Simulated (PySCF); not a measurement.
# Heavy-atom effects in SMILES [PH3]->[Pt+]1234([Br])<-[cH]5[cH]->1[cH]->2[cH-]->3[cH]->45, C₅H₈BrPPt

Geometry (Å), atoms numbered from 1 in this order:
```xyz
16

Pt    0.238   -0.265   -0.658
C    -0.734   -0.111    1.343
C    -0.172    1.239    1.429
C     1.194    1.128    1.331
C     1.528   -0.293    1.215
C     0.346   -1.050    1.415
H    -1.787   -0.355    1.486
H    -0.754    2.159    1.452
H     1.912    1.943    1.253
H     2.539   -0.694    1.159
H     0.269   -2.131    1.510
Br    1.961   -0.270   -2.405
P    -1.301   -0.311   -2.252
H    -0.862   -0.041   -3.571
H    -2.425    0.552   -2.171
H    -1.987   -1.535   -2.468
```

[PySCF 2.14 with density-fitted X2C routines: GIAO shieldings; PBE0/pcSseg-1 (x2c-TZVPall-2c with s functions decontracted on Br, x2c-TZVPall-2c with s functions decontracted on Pt, pcSseg-1 with s functions decontracted on P), gas phase, finite nuclei, PBE0-D3(BJ)/def2-SVP geometry]

Equivalent atoms are averaged.

Isotropic shieldings, scalar-relativistic X2C:
```csv
atoms,σ (ppm)
Pt1,3312
Br12,3254
P13,437.8
C2/C3/C4/C5/C6,79.7
H7/H8/H9/H10/H11,25.44
H14/H15/H16,26.47
```

(1) Give the shieldings of the two-component calculation and the changes.

(2) How much does spin–orbit coupling lower the total energy, and what happens to the HOMO–LUMO gap?

## Answers

(1) 
| atoms | place against the nearest atom past Zn | spin change | σ, full (ppm) |
| --- | --- | --- | --- |
| Pt1 | itself | +4333 | 7645 |
| Br12 | itself | +247 | 3501 |
| P13 | bonded | +90.9 | 528.6 |
| C2/C3/C4/C5/C6 | bonded | +1.0 | 80.6 |
| H7/H8/H9/H10/H11 | 2 bonds away | -0.08 | 25.36 |
| H14/H15/H16 | 2 bonds away | -0.12 | 26.35 |

Spin change: spin–orbit X2C less spin-free X2C; at a heavy nucleus it also holds the spin-dependent field terms, which shield all compounds of the element alike (a few ppm at F already). Among H and C the largest spin change is at C2/C3/C4/C5/C6 (bonded): shielded by 1.0 ppm, so its chemical shift falls against a spin-free estimate.

(2) With screened-nuclear spin–orbit coupling the energy falls by 470.3 eV, nearly all of it in the cores of the heavy atoms; the gap goes from 3.81 to 3.77 eV.

Cost: of two timed runs behind this (inputs of 16 atoms), the shorter needed 5.1 min of wall time and the longer 22 min, on one thread of Arm Neoverse V2. The hosts were shared, so the times are rough.
